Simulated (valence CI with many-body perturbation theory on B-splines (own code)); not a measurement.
**Forbidden lines of At⁸⁰⁺**

Level of theory: configuration interaction combined with many-body perturbation theory (CI+MBPT): three valence electrons over a frozen Dirac-Fock core [He], a basis of 11 s, 11 p, 10 d, 8 f, 5 g, 2 h functions for each j, with the one-electron correlation potential Σ1, the two-electron term Σ2, the three-electron term Σ3, Breit, model QED; selected CI, second order for the rest, scaled by the run's own slope (own B-spline code, finite nucleus).

No measured spectrum was set against this ion. As an estimate, large intervals hold to a few tenths of a per cent, small ones and those within an open d or f shell to about a per cent.

Lines 51 to 78 of 78 in falling wavelength, among levels below 22818 eV, chosen from the decays that carry over 1 % of a level's rate. Wavelengths and rates use the calculated energies. Electric multipoles are in the length gauge with retardation, E1 and E2 with the static RPA response of the core. Weak lines are less certain than strong ones. Lines between different terms over intervals too small for the method are left out, as are lines whose strength nearly cancels. The highest levels of a list are the least certain.

Levels are named by their leading jj configuration (3d3/2^4 stands for four electrons in 3d with j = 3/2), which in mixed levels can hold well under half, so a name can repeat and another be missing. Letters in brackets count levels of one name in rising energy.

| λ vac (nm) | Upper | Lower | Type | A (s⁻¹) | Branch % |
| --- | --- | --- | --- | --- | --- |
| 0.07588 | (2p3/2^2 3d5/2) J=5/2 [b] | (2s 2p3/2^2) J=1/2 | E2 | 2.71e+13 | 1.2 |
| 0.07580 | (2p1/2 2p3/2 3d5/2) J=7/2 [a] | (2s 2p1/2 2p3/2) J=3/2 [a] | E2 | 2.53e+13 | 20.6 |
| 0.07573 | (2p3/2^2 3d5/2) J=9/2 | (2s 2p3/2^2) J=5/2 | E2 | 2.83e+13 | 29.9 |
| 0.07573 | (2p3/2^2 3d5/2) J=7/2 | (2s 2p3/2^2) J=5/2 | E2 | 1.77e+13 | 18.3 |
| 0.07571 | (2s 2p3/2 3d5/2) J=7/2 [b] | (2s^2 2p3/2) J=3/2 | E2 | 1.81e+13 | 2.4 |
| 0.07083 | (2s^2 4p3/2) J=3/2 | (2s^2 2p3/2) J=3/2 | E2 | 1.37e+12 | 1.1 |
| 0.07063 | (2p1/2^2 4f7/2) J=7/2 | (2p1/2^2 2p3/2) J=3/2 | E2 | 1.61e+13 | 2.6 |
| 0.07062 | (2s 2p1/2 4f7/2) J=7/2 [b] | (2s 2p1/2 2p3/2) J=3/2 [b] | E2 | 9.49e+12 | 1.5 |
| 0.07061 | (2s 2p1/2 4f7/2) J=5/2 | (2s 2p1/2 2p3/2) J=1/2 | E2 | 1.11e+13 | 1.8 |
| 0.07026 | (2s 2p1/2 4f7/2) J=9/2 | (2s 2p1/2 2p3/2) J=5/2 | E2 | 1.57e+13 | 2.5 |
| 0.07024 | (2s 2p1/2 4f7/2) J=7/2 [a] | (2s 2p1/2 2p3/2) J=3/2 [a] | E2 | 1.12e+13 | 1.8 |
| 0.07014 | (2s^2 4f7/2) J=7/2 | (2s^2 2p3/2) J=3/2 | E2 | 1.58e+13 | 2.5 |
| 0.06335 | (2s 2p1/2 5f7/2) J=7/2 [b] | (2s 2p1/2 2p3/2) J=3/2 [b] | E2 | 6.28e+12 | 2.0 |
| 0.06335 | (2s 2p1/2 5f7/2) J=5/2 | (2s 2p1/2 2p3/2) J=1/2 | E2 | 7.41e+12 | 2.3 |
| 0.06306 | (2s 2p1/2 5f7/2) J=9/2 | (2s 2p1/2 2p3/2) J=5/2 | E2 | 1.09e+13 | 3.4 |
| 0.06304 | (2s 2p1/2 5f7/2) J=7/2 [a] | (2s 2p1/2 2p3/2) J=3/2 [a] | E2 | 8.11e+12 | 2.5 |
| 0.06296 | (2s^2 5f7/2) J=7/2 | (2s^2 2p3/2) J=3/2 | E2 | 1.10e+13 | 3.4 |
| 0.06135 | (2s 2p1/2 4p3/2) J=5/2 | (2s 2p1/2^2) J=1/2 | E2 | 1.59e+12 | 1.4 |
| 0.06109 | (2s^2 4p3/2) J=3/2 | (2s^2 2p1/2) J=1/2 | E2 | 1.96e+12 | 1.6 |
| 0.06097 | (2s 2p1/2 4f5/2) J=5/2 [b] | (2s 2p1/2^2) J=1/2 | E2 | 9.10e+12 | 1.4 |
| 0.06096 | (2s 2p1/2 4f5/2) J=3/2 | (2s 2p1/2^2) J=1/2 | E2 | 1.57e+13 | 2.4 |
| 0.06070 | (2s^2 4f5/2) J=5/2 | (2s^2 2p1/2) J=1/2 | E2 | 1.24e+13 | 1.9 |
| 0.06021 | (2p1/2^2 4d3/2) J=3/2 | (2s 2p1/2^2) J=1/2 | E2 | 5.05e+12 | 1.1 |
| 0.05552 | (2s 2p1/2 5f5/2) J=5/2 [a] | (2s 2p1/2^2) J=1/2 | E2 | 4.51e+12 | 1.4 |
| 0.05542 | (2s 2p1/2 5f5/2) J=5/2 [b] | (2s 2p1/2^2) J=1/2 | E2 | 6.37e+12 | 1.9 |
| 0.05542 | (2s 2p1/2 5f5/2) J=3/2 | (2s 2p1/2^2) J=1/2 | E2 | 1.11e+13 | 3.3 |
| 0.05537 | (2s^2 5p3/2) J=3/2 | (2s^2 2p1/2) J=1/2 | E2 | 1.00e+12 | 1.0 |
| 0.05521 | (2s^2 5f5/2) J=5/2 | (2s^2 2p1/2) J=1/2 | E2 | 8.97e+12 | 2.7 |

The calculation behind this took 77 s (wall time) on one thread of Arm Neoverse V2. The host was shared, so the time is rough.
